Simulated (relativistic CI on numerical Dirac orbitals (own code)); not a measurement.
**No5+: computed level list**

These numbers are calculated, not measured: Dirac-Coulomb-Breit CI, KLI orbitals optimised for each configuration, model QED, valence Slater integrals scaled by 0.7 (own radial code, finite nucleus).

Configurations in the expansion (outside the closed core [Rn]): 5f11.

The lowest level is 5f11 4I°_15/2, with 86 % of that term; Hund's rules for 5f11 give 4I° with J = 15/2, in agreement.

| No. | Configuration | Term | J | E (cm⁻¹) | % | Next component (%) | Landé g |
| --- | --- | --- | --- | --- | --- | --- | --- |
| 1 | 5f11 | 4I° | 15/2 | 0.0 | 86 | 14 2K° | 1.180 |
| 2 | 5f11 | 2G° | 9/2 | 8465.8 | 43 | 36 4F° | 1.147 |
| 3 | 5f11 | 2H° | 11/2 | 11028.3 | 54 | 30 4G° | 1.121 |
| 4 | 5f11 | 2P° | 3/2 | 13627.9 | 37 | 32 2D° | 1.230 |
| 5 | 5f11 | 4I° | 13/2 | 17138.9 | 96 | 4 2K° | 1.100 |
| 6 | 5f11 | 2D° | 5/2 | 22003.9 | 54 | 27 4F° | 1.139 |
| 7 | 5f11 | 2H° | 9/2 | 24565.1 | 35 | 34 4F° | 1.009 |
| 8 | 5f11 | 4F° | 7/2 | 26153.6 | 53 | 26 2F° | 1.198 |
| 9 | 5f11 | 4G° | 11/2 | 26844.7 | 48 | 40 4I° | 1.126 |
| 10 | 5f11 | 2G° | 7/2 | 28210.5 | 41 | 26 4F° | 1.046 |
| 11 | 5f11 | 4S° | 3/2 | 28835.9 | 48 | 26 4F° | 1.282 |
| 12 | 5f11 | 2K° | 15/2 | 30272.4 | 70 | 17 2L° | 1.063 |
| 13 | 5f11 | 4G° | 9/2 | 32181.8 | 67 | 16 4F° | 1.167 |
| 14 | 5f11 | 2D° | 5/2 | 35099.4 | 43 | 29 4F° | 1.170 |
| 15 | 5f11 | 2P° | 1/2 | 36614.7 | 83 | 17 4D° | 0.549 |
| 16 | 5f11 | 2I° | 13/2 | 37720.9 | 52 | 47 2K° | 1.008 |
| 17 | 5f11 | 2H° | 11/2 | 38887.0 | 56 | 28 4I° | 1.033 |
| 18 | 5f11 | 4D° | 3/2 | 39845.8 | 33 | 29 2D° | 0.993 |
| 19 | 5f11 | 4G° | 5/2 | 40539.4 | 46 | 25 2F° | 0.841 |
| 20 | 5f11 | 4D° | 7/2 | 40634.2 | 72 | 10 2G° | 1.313 |
| 21 | 5f11 | 2I° | 11/2 | 41007.2 | 39 | 25 2H° | 1.032 |
| 22 | 5f11 | 2L° | 17/2 | 41441.9 | 100 |  | 1.058 |
| 23 | 5f11 | 4I° | 9/2 | 43104.3 | 44 | 22 4G° | 0.969 |
| 24 | 5f11 | 2H° | 9/2 | 48944.1 | 74 | 25 2G° | 0.961 |
| 25 | 5f11 | 2G° | 7/2 | 49469.2 | 51 | 38 4G° | 0.965 |
| 26 | 5f11 | 2D° | 5/2 | 50389.4 | 45 | 36 4F° | 1.037 |
| 27 | 5f11 | 4D° | 3/2 | 51699.8 | 26 | 26 2P° | 1.095 |
| 28 | 5f11 | 2K° | 13/2 | 53255.0 | 49 | 48 2I° | 1.007 |
| 29 | 5f11 | 2L° | 15/2 | 58492.2 | 83 | 16 2K° | 0.962 |
| 30 | 5f11 | 2D° | 3/2 | 58512.9 | 42 | 22 4D° | 1.022 |
| 31 | 5f11 | 4D° | 5/2 | 59769.5 | 43 | 25 2D° | 1.102 |
| 32 | 5f11 | 2G° | 7/2 | 59804.3 | 63 | 18 4G° | 0.969 |
| 33 | 5f11 | 4D° | 1/2 | 60456.2 | 83 | 17 2P° | 0.112 |
| 34 | 5f11 | 2F° | 7/2 | 61874.1 | 60 | 24 2G° | 1.089 |
| 35 | 5f11 | 2H° | 11/2 | 61935.9 | 53 | 43 2I° | 1.025 |
| 36 | 5f11 | 2H° | 9/2 | 62960.7 | 46 | 24 2G° | 0.940 |
| 37 | 5f11 | 2F° | 5/2 | 72628.6 | 78 | 14 2D° | 0.909 |
| 38 | 5f11 | 2G° | 9/2 | 74054.6 | 78 | 18 2H° | 1.073 |
| 39 | 5f11 | 2D° | 3/2 | 77325.8 | 60 | 19 4D° | 0.905 |
| 40 | 5f11 | 2F° | 5/2 | 90639.2 | 79 | 9 4G° | 0.878 |
| 41 | 5f11 | 2F° | 7/2 | 94668.6 | 89 | 8 2G° | 1.128 |

Energies count from the lowest computed level; ° marks odd parity.

The mean weight of the leading LS term, summed over parents, in these 41 levels is 58 %, and that of the leading jj configuration (from the same eigenvectors) 85 %, so jj coupling describes them better and the LS labels are nominal.

One configuration and one scale for all Slater integrals: terms of lower spin can come out thousands of cm⁻¹ low, and their order can be wrong.

LS names give the leading component of a level, which can be under half, so a name can repeat, a term be missing and a line seem to break the LS rules.

Time and hardware: the calculation behind this took 0.3 s (wall time) on one thread (processor not recorded).
